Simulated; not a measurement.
Reactions of CH$_{5}$AlBFO, SMILES `[CH3][Al]([F])[BH]O`.

Computed with an electronic-structure code on PBE0-D4/def2-TZVP structures; ΔE is electronic, products minus reactants. CCSD(T)/CBS is the MP2 limit (def2-TZVPP, def2-QZVPP) plus CCSD(T) − MP2 in def2-TZVPP, frozen cores. This one scheme is used for every species. Triplets are unrestricted, without spin–orbit coupling. Elements past krypton have def2 core potentials. For Ge, I, Sb outer-core shells are correlated without core-valence functions, which leaves a few kJ/mol of doubt a bond. Scalar relativity is left out up to krypton. One conformer a species, not always the lowest.

Q: Order these by ΔE at CCSD(T)/CBS, lowest first. (An estimate is asked.)
A. `[CH3][Al]([F])[BH]O` + CH₄ → `C[BH][Al]([CH3])[F]` + H₂O
B. `[CH3][Al]([F])[BH]O` + `C[SiH2]C=O` → `O=C[SiH2]BO` + `[CH3][Al]([CH3])[F]`
C. `[CH3][Al]([F])[BH]O` + H₂ → `[CH3][AlH][BH]O` + H–F
D. `[CH3][Al]([F])[BH]O` + `C[BH][GeH3]` → `O[BH][AlH][F]` + `CC[BH][GeH3]`
E. `[CH3][Al]([F])[BH]O` → `[CH2]` (triplet) + `O[BH][AlH][F]`
F. `[CH3][Al]([F])[BH]O` + HI → `[CH3][Al]([F])[I]` + `BO`
G. `[CH3][Al]([F])[BH]O` + H–F → `[CH3][Al]([F])[F]` + `BO`
H. `[CH3][Al]([F])[BH]O` + `[OH][SbH][SiH3]` → `C[O][SbH][SiH3]` + `O[BH][AlH][F]`

A: G (-2.36 eV), F (-2.06 eV), B (-0.40 eV), D (+0.57 eV), H (+1.07 eV), A (+1.42 eV), C (+1.90 eV), E (+5.01 eV).

Largest T1 diagnostic: 0.017, for `O=C[SiH2]BO`.

Wall-clock times of runs on species here (2 to 13 atoms): PBE0-D4/def2-TZVPP single point (20 runs), 0.05 to 4.5 s each; PBE0-D4/def2-TZVP vibrational analysis (18 runs), 0.15 s to 2.7 min each. They ran on 2 to 4 threads of various AMD EPYC and Arm Neoverse processors (where recorded). Some hosts were shared, so the times are rough. The program was a development build.
